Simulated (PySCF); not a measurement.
# Magnetisability: `[CH3][Be]([CH3])(<-[PH3])<-[PH3]`, C2H12BeP2

Geometry (Å), atoms numbered from 1 in this order:
```xyz
17

Be    0.2980   -0.0008    0.2180
C    -0.1790    0.2744    1.9216
H    -1.2440    0.0823    2.0713
H    -0.0472    1.3210    2.2080
H     0.3179   -0.2873    2.7113
C     1.7571   -0.2612   -0.7870
H     1.5491   -0.0716   -1.8426
H     2.0843   -1.3037   -0.7557
H     2.6582    0.3123   -0.5742
P    -0.8754    1.7882   -0.5060
H    -0.0796    2.8134   -0.0422
H    -1.9175    2.0884    0.3461
H    -1.3883    2.5587   -1.5497
P    -0.7445   -1.8057   -0.6511
H    -0.0301   -2.8215   -0.0541
H    -0.2732   -2.0926   -1.9145
H    -1.8857   -2.5945   -0.7992
```

Theory: GIAO B3LYP/def2-SVP magnetisability, rotational g tensor and spin-rotation constants, non-relativistic, gas phase (PySCF 2.14.0). Geometry: GFN2-xTB.

Q: What are the magnetisability and the molar susceptibility?

A: Isotropic -1473 × 10⁻³⁰ J/T², or -88.7 × 10⁻⁶ cm³/mol; principal values -1510, -1495, -1414 × 10⁻³⁰ J/T², anisotropy 90 × 10⁻³⁰ J/T² (root of half the summed squared differences of the principal values). The susceptibility is in cgs units.

Q: Split it along the inertial axes a, b, c into diamagnetic and paramagnetic parts about the centre of mass, with the quadrupole moment.

A: 
| axis | χ (10⁻⁶ cm³/mol) | diamagnetic (10⁻⁶ cm³/mol) | paramagnetic (10⁻⁶ cm³/mol) | summed x² of all electrons (Å²) | quadrupole Θ (D Å) |
| --- | --- | --- | --- | --- | --- |
| a | -85.3 | -596.8 | 511.5 | 152.2 | +10.73 |
| b | -90.0 | -948.8 | 858.8 | 69.2 | -3.55 |
| c | -90.8 | -939.2 | 848.4 | 71.5 | -7.18 |

Anisotropies 2χaa − χbb − χcc = +10.3 and 2χbb − χaa − χcc = -4.0 × 10⁻⁶ cm³/mol. Θ is traceless in Buckingham's convention.

Q: And the rotational g tensor?

A: 
| axis | rotational constant (GHz) | g | nuclear part | electronic part |
| --- | --- | --- | --- | --- |
| a | 2.6905 | -0.0111 | 0.6354 | -0.6465 |
| b | 1.4794 | +0.0030 | 0.5999 | -0.5969 |
| c | 1.4662 | +0.0050 | 0.5894 | -0.5844 |

Asymmetric top; isotopes 9Be, 12C, 1H, 31P; no vibrational averaging.

The PySCF run behind this (17 atoms in its input) took 21 s (wall time) on one thread of Arm Neoverse V1, with a peak memory of 0.67 GiB. The host was shared, so the time is rough.
